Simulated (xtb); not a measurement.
C₂H₂BF₂N, SMILES FB1C=N[C@H]1F. All values are semi-empirical tight-binding results from xtb (GFN2-xTB unless named), good for trends rather than for accurate numbers. Geometry: GFN2-xTB. The structure was generated by enumeration; whether it is a known compound was not checked.

Optimised geometry:

Bonds (Å): F1–B2 1.315, B2–C3 1.543, B2–C5 1.601, C3–N4 1.285, C3–H7 1.076, N4–C5 1.469, C5–F6 1.370, C5–H8 1.094. Angles (°): F1–B2–C3 128.0, F1–B2–C5 127.4, C3–B2–C5 85.0, B2–C3–N4 87.5, B2–C3–H7 146.5, N4–C3–H7 123.1, C3–N4–C5 100.8, B2–C5–N4 79.4, B2–C5–F6 118.9, B2–C5–H8 124.4, N4–C5–F6 109.6, N4–C5–H8 114.1, F6–C5–H8 106.9.
Charge 0, spin multiplicity 1.

Computed properties:
```
Item                                              Value
----------------------------------------  -------------
orbital gap                                     2.87 eV
dipole moment                                    1.81 D
zero-point energy                         28.0 kcal/mol
G − E(el) at 298.15 K (modified RRHO)      9.9 kcal/mol
static polarisability (D4 model)             41.5 bohr³
solvation energy, GFN2-xTB/ALPB(water)    -3.8 kcal/mol
solvation energy, GFN2-xTB/ALPB(octanol)  -3.4 kcal/mol
```

Computed IR lines (harmonic; lines under 4 % of the strongest left out, lines within 3 cm⁻¹ merged):
ν (cm⁻¹): 311 (w), 546 (m), 682 (w), 828 (m), 968 (w), 976 (m), 1071 (s), 1110 (w), 1158 (m), 1266 (w), 1376 (vs), 1587 (m), 2955 (w), 3114 (w) (against the strongest line: vs over 80 %, s over 45 %, m over 15 %, w over 4 %, vw less)

Give the atomic charges and the Wiberg bond orders between heavy atoms. (The exact figures need the calculation; the answer reports its results.)

charges (e) F1 -0.24, B2 0.38, C3 0.01, N4 -0.18, C5 0.13, F6 -0.24, H7 0.08, H8 0.06. Bond orders F1–B2 1.10, B2–C3 1.01, C3–N4 1.83, B2–C5 0.93, N4–C5 0.97, C5–F6 0.94.
